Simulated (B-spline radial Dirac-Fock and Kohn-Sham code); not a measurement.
Calculated with an atomic code on a B-spline grid, using one-electron (LDA, Dirac) transition rates at Dirac-Fock energies. Free neutral atoms.

**Question.** Order these holes by natural width, smallest first.
A. Cd L3 (2p3/2)
B. Mn L3 (2p3/2)
C. At M4 (3d3/2)
D. Rg M4 (3d3/2)
E. Zr M5 (3d5/2)

**Answer.** E (0.0906 eV), B (0.373 eV), A (2.25 eV), C (2.99 eV), D (6.50 eV).
